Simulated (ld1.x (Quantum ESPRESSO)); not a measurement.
Values are calculated unless marked as measured or tabulated.
Pseudopotentials across the periodic table

Generated with ld1.x 7.5 (TM, RRKJ, ultrasoft, PAW), atompaw 4.2 or ONCVPSP 4.0.1. The cutoff is in Ry: for ld1.x and atompaw files where the sum of valence levels is converged to 10 mRy in a Bessel basis, for ONCV files where the hardest occupied wave has 1 mHa per electron of residual kinetic energy. The error is the largest all-electron minus pseudo excitation energy over each file’s own four to seven test configurations (ionisations up to +4, promotions, holes and added fractions of an electron), all of which were solved. The labels leave out finer settings (local radius, basis sizes, second energies), which also bear on the numbers. Spin-polarised tests are not counted. The rows are a selection from randomly drawn settings: files with unsolved tests, undetermined cutoffs or missed reference levels are left out.

A true bound ghost makes a file unfit for plane-wave use even where its test errors are small: the radial tests pick states by their node count and pass the ghost by.

```csv
element,potential,cutoff (Ry),largest error (meV),bound ghosts
Co,"TM, PBE, scalar-relativistic, rc 2.30/2.80/0.80 (spd), local smoothed, core correction yes, reference 3d7 4s1.5 4p0",300,-304,none
As,"TM, PBE, scalar-relativistic, rc 1.04/1.82 (sp), local s, core correction no, reference 4s2 4p3",200,+505,p
Br,"TM, PBE, scalar-relativistic, rc 1.10/1.25/1.00 (spd), local d, core correction no, reference 4s2 4p4",110,+11,"s, p"
Ag,"TM, PBEsol, fully relativistic, rc 2.35/1.10/1.85 (spd), local smoothed, core correction yes, reference 4p6 4d10 5s1 5p0",140,-88,s
Re,"TM semilocal, LDA (PZ), scalar-relativistic, rc 2.45/2.75/2.10 (spd), local s, core correction yes, reference 5d5 6s2 6p0",35,-105,none
```

Problem. Fill in the row for As: ultrasoft, LDA (PZ), scalar-relativistic, rc 1.85/1.65/1.50 (spd), local smoothed, core correction yes, reference 4s1.75 4p3.25.

Solution. cutoff 8 Ry, largest error -33 meV, bound ghosts: none.

Problem. Fill in the row for Cl: TM, LDA (PZ), scalar-relativistic, rc 1.15/1.25/1.30 (spd), local smoothed, core correction no, reference 3s2 3p5.

Solution. cutoff 55 Ry, largest error +349 meV, bound ghosts: none.

Problem. Fill in the row for Pa: TM semilocal, PBE, scalar-relativistic, rc 3.05/1.75/4.20/1.20 (spdf), local d, core correction no, reference 5f1.5 6p6 6d1.5 7s2 7p0.

Solution. cutoff 110 Ry, largest error -347 meV, bound ghosts: none.

Timing: 8 timed runs behind this took 0.89 to 2.4 s of wall time each (median 1.7 s), on one thread (processor not recorded).
